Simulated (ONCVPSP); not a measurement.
chromium (Cr): excitation energies, all-electron against ONCV

ONCVPSP 4.0.1 input, shortened (lines: element, Z, core and valence counts, functional; n l f; lmax; l rc ep ncon nbas qcut; lloc lpopt rc5 dvloc0; l nproj debl; icmod fcfact rcfact), PBEsol, scalar-relativistic:

```
  Cr 24.00    3    4  -116133      upf
    1    0    2.00
    2    0    2.00
    2    1    6.00
    3    0    2.00
    3    1    6.00
    3    2    5.00
    4    0    1.00
    2
    0    1.35    0.00    5    9    8.50
    1    1.40    0.00    4    7   12.30
    2    1.85    0.00    3    8    7.90
    4    5    1.15    4.00
    0    2    3.60
    1    2    1.30
    2    2    0.30
    3    4.75    1.10
```

In the p channel the program set the typed energies aside and used -1.666, 0.250 Ha.

Energies are relative to the spin-unpolarised reference configuration 3s2 3p6 3d5 4s1; without spin polarisation the order of configurations can differ from experiment. Not all tests gave a result: 1 of 4 tests not solved or not reliable.

| valence configuration | charge | ΔE all-electron (eV) | error AE − PS (meV) |
| --- | --- | --- | --- |
| 3s2 3p6 3d5 4s0 | +1 | 6.874 | +7.2 |
| 3s2 3p6 3d4 4s0 | +2 | 22.888 | +9.4 |
| 3s2 3p6 3d5 4s0.5 | +0.5 | 2.707 | +1.8 |

Levels in the configuration 3s2 3p6 3d5 4s0.5:

| level | all-electron (eV) | pseudo (eV) |
| --- | --- | --- |
| 3s | -77.054 | -77.059 |
| 3p | -48.641 | -48.641 |
| 3d | -6.215 | -6.222 |
| 4s | -6.847 | -6.840 |

Run time: the ONCVPSP run behind this took 4 s of wall time on one thread (processor not recorded).
